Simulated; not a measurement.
Frontier orbitals of C4H14O6W, SMILES `C[O][W]([OH])([OH])([O]C)([O]C)[O]C`.

```xyz
25

C     1.8569    1.9464    0.4701
O     1.2557    1.0181   -0.3733
W    -0.1836   -0.2146   -0.1326
O    -1.7058   -1.3877    0.0663
O     0.3607   -0.2977    1.7324
O    -1.3228    1.1471    0.5023
C    -2.1167    1.2986    1.6329
O     0.7634   -1.8217   -0.3529
C     0.6981   -3.0838    0.2284
O    -0.4342    0.0432   -1.9693
C     0.1869    0.6204   -3.0694
H     2.8165    2.2594    0.0478
H     1.2155    2.8305    0.5745
H     2.0156    1.5230    1.4683
H    -2.5689   -1.0615    0.3237
H     1.0699   -0.8941    1.9778
H    -1.5609    0.9984    2.5272
H    -2.4214    2.3446    1.7218
H    -3.0270    0.6865    1.5628
H    -0.3445   -3.4123    0.2882
H     1.2746   -3.7878   -0.3771
H     1.1198   -3.0731    1.2424
H    -0.5475    1.1868   -3.6496
H     0.6140   -0.1598   -3.7079
H     0.9859    1.2912   -2.7349
```

The species carries charge 0 and has multiplicity 1. Correlated methods include outer-core shells of W, which these sets cover unevenly. W: def2 effective core potential. Geometry: relaxed with PBE0-D4/def2-TZVP. It is one conformer, not always the lowest. Basis def2-TZVPP, the Gaussian-basis code of the program.

Orbital energies of one run (eV). Highest occupied ones, from the top: -6.42, -6.61, -6.68, -6.81, -7.11, -7.22, -7.56, -7.80, -8.03, -8.64, -8.81, -8.92, -10.60, -10.81. Empty: -2.09, -2.01, -1.86, 0.56, 1.16, 1.34.

Question: Which functional gave them?
A. LC-ωPBE
B. r2SCAN
C. HSE06 (plane-wave form)
D. ωB97X-V

Answer: B. HOMO energies: r2SCAN -6.42, HSE06 -7.21, ωB97X-V -10.04, LC-ωPBE -10.34 eV.

LC-ωPBE has ω = 0.4 bohr⁻¹.

Wall times of runs on this molecule (25 atoms): LC-wPBE/def2-TZVPP single point, 3.2 s; PBE0-D4/def2-TZVPP single point, 3.5 s; wB97X-V/def2-TZVPP single point, 4.7 s; PBE0-D4/def2-TZVP relaxation, 55 s. They ran on one NVIDIA H100 GPU, with 11 threads of AMD EPYC 7R13. The hosts were shared, so the times are rough. The program was a development build.
